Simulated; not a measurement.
Isolated molecules relaxed with PBE0-D4/def2-TZVP; ΔE leaves out vibrations. CCSD(T)/CBS adds triple-zeta CCSD(T) − MP2 to the extrapolated MP2 energy (def2 sets, frozen cores). DFT in def2-TZVPP. One conformer a species, not always the lowest. Close contacts that the SMILES don't draw, and that count in the energies: Al···S 2.63 Å in `C[SiH](S)[AlH][OH]`.

Reaction (isomerisation): `C[O][AlH][S][SiH3]` → `C[SiH](S)[AlH][OH]`

```
             level  ΔE (kcal/mol)  difference from CCSD(T)/CBS
            PBE-D4            0.7                         -4.5
           PBE0-D4            2.6                         -2.6
           ωB97X-V            6.7                          1.5
           ωB97M-V            5.5                          0.3
            B2PLYP            7.1                          1.9
               PBE            0.8                         -4.4
            r2SCAN            3.7                         -1.5
              PBE0            2.6                         -2.6
     HF/def2-TZVPP           15.7                         10.5
SCS-MP2/def2-TZVPP            7.9                          2.7
   CCSD/def2-TZVPP            6.8                          1.6
CCSD(T)/def2-TZVPP            5.5                          0.3
     HF/def2-QZVPP           15.9                         10.7
    MP2/def2-QZVPP            5.6                          0.4
      HF/CBS(def2)           15.9                         10.7
    CCSD/CBS(def2)            6.5                          1.3
       CCSD(T)/CBS            5.2                            0
```

Largest T1 diagnostic among the species: 0.012.

In def2-TZVPP, CCSD(T) changes the Hartree–Fock value by −10.1 kcal/mol (the triples alone add −1.3 kcal/mol) and MP2 changes it by −10.0 kcal/mol. From PBE to PBE0 (25 % exact exchange), in def2-TZVPP and without D4, ΔE moves by +1.8 kcal/mol.

CCSD(T)/CBS has its own doubt, a few kJ/mol and more with outer-core shells, so smaller differences from it don't rank the levels.

Wall-clock times of runs on species here (12 atoms): PBE-D4/def2-TZVPP single point (2 runs), 3.3 s each; PBE0-D4/def2-TZVPP single point (2 runs), 4.2 to 4.3 s each; wB97X-V/def2-TZVPP single point (2 runs), 11 s each; MP2/def2-QZVPP single point (2 runs), 30 s each; PBE0-D4/def2-TZVP relaxation (2 runs), 50 to 78 s each; CCSD(T)/def2-TZVPP single point (2 runs), 3.3 to 3.7 min each. They ran on 4 threads of Arm Neoverse V1 or Arm Neoverse V2. The hosts were shared, so the times are rough. The program was a development build.
